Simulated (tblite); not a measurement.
Computed with GFN2-xTB (tblite): harmonic, unscaled wavenumbers at the GFN2-xTB geometry, gas phase. Errors from tens to a few hundred cm⁻¹ against measured bands are possible. Modes of hydrogen on silicon can be 10 to 20 % off. One conformer each. Open shells enter through the occupations alone, without spin polarisation, and single modes of such species can be off by tens of per cent. Thermal functions are those of the rigid rotor and harmonic oscillator, without mixing of conformers.

Question: Order these by their ideal-gas entropy at 298.15 K and 1 bar, highest first (J/(mol K)).
A. `CC(=O)c1ccc(C(=O)Cl)o1`
B. `c1ccoc1`
C. `C[C](F)F` [radical]
D. `FCO/C=C\C(F)F`
E. `FC(F)(F)[C@@H]1CCO1`
F. `C([Si](C)(C)C)S(=O)(=O)Cl`
G. `CC(=O)c1cpccc1[SiH3]`

Answer: F (486.5), A (436.9), G (423.9), D (395.0), E (362.4), C (295.4), B (267.0).

```
                 SMILES  atoms  mass (u)  symmetry number  modes under 300 cm⁻¹  ZPE (kJ/mol)  S translation (J/(mol K))  S rotation  S vibration  S spin      S     Cp
C[Si](C)(C)CS(=O)(=O)Cl     20    185.99                1                    13         389.6                      174.0       127.8        184.7     0.0  486.5  204.7
 CC(=O)c1ccc(C(=O)Cl)o1     16    171.99                1                     7         274.2                      173.1       128.8        135.0     0.0  436.9  162.4
   CC(=O)c1cpccc1[SiH3]     19    168.02                1                     7         349.1                      172.8       127.8        123.3     0.0  423.9  180.9
          FCO/C=C\C(F)F     13    126.03                1                     5         228.1                      169.2       121.2        104.6     0.0  395.0  125.0
    FC(F)(F)[C@@H]1CCO1     13    126.03                1                     4         233.1                      169.2       116.9         76.3     0.0  362.4  117.2
               C[C](F)F      7     65.02                1                     1         118.8                      160.9       100.7         28.0     5.8  295.4   68.4
                c1ccoc1      9     68.03                2                     0         179.2                      161.5        95.2         10.3     0.0  267.0   65.3
```

Entropies and Cp are for 298.15 K and 1 bar.

Timing: 6 of the runs behind this (GFN2-xTB harmonic vibrations; inputs of 7 to 20 atoms) took 0.08 to 0.98 s of wall time each (median 0.58 s), on one thread of various Arm Neoverse and Intel Xeon processors. The hosts were shared with other jobs.
